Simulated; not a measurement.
The numbers below are computed, except where a source is named.
Isoelectronic series with 32 electrons, each ion in its NIST ground configuration. Code: a radial shooting solver on a logarithmic mesh with Libxc functionals. Model: scalar-relativistic Kohn-Sham, LDA (Slater exchange, Perdew-Wang correlation), spin-polarised, spherical densities, finite nucleus; open shells are filled with parallel spins first (spin-orbit coupling, left out, can overturn this in heavy ions); Fermi nuclear charge, rms radius of each element as measured or else 0.836 A^(1/3) + 0.57 fm. Total energies (hartree) and orbital eigenvalues (eV) (* marks an orbital that is empty in some or all of the ions):

ion        configuration  E (hartree)   4p down*      4p up    4s down
Ge     [Ar] 3d10 4s2 4p2  -2095.90891    -3.2494    -4.4697   -11.1129
Rb5+   [Ar] 3d10 4s2 4p2  -2970.53121   -73.8288   -76.4208   -92.4485
Mo10+  [Ar] 3d10 4s2 4p2  -4013.66154  -194.8400  -198.4710  -224.6842
Ag15+  [Ar] 3d10 4s2 4p2  -5228.27744  -361.7926  -366.3961  -404.1804
Te20+  [Ar] 3d10 4s2 4p2  -6618.54949  -573.9198  -579.4743  -630.8430
La25+  [Ar] 3d10 4s2 4p2   -8189.6217  -831.2565  -837.7561  -905.4656
Sm30+  [Ar] 3d10 4s2 4p2   -9947.5984  -1134.179  -1141.626  -1229.339
Ho35+  [Ar] 3d10 4s2 4p2  -11899.7776  -1483.267  -1491.668  -1604.180
Hf40+  [Ar] 3d10 4s2 4p2  -14054.7101  -1879.258  -1888.624  -2032.124
Ir45+  [Ar] 3d10 4s2 4p2  -16422.6493  -2323.020  -2333.365  -2515.806
Pb50+  [Ar] 3d10 4s2 4p2  -19015.6228  -2815.550  -2826.893  -3058.412
Fr55+  [Ar] 3d10 4s2 4p2  -21847.9166  -3357.974  -3370.337  -3663.810
U60+   [Ar] 3d10 4s2 4p2  -24937.1759  -3951.547  -3964.956  -4336.792
Bk65+  [Ar] 3d10 4s2 4p2  -28306.0382  -4597.649  -4612.137  -5083.457
No70+  [Ar] 3d10 4s2 4p2  -31979.5634  -5297.824  -5313.432  -5910.951
Bh75+  [Ar] 3d10 4s2 4p2  -35991.7712  -6053.754  -6070.532  -6828.685

Run times: 16 timed runs behind this took 0.21 to 0.25 s of wall time each (median 0.23 s), on one thread (processor not recorded).
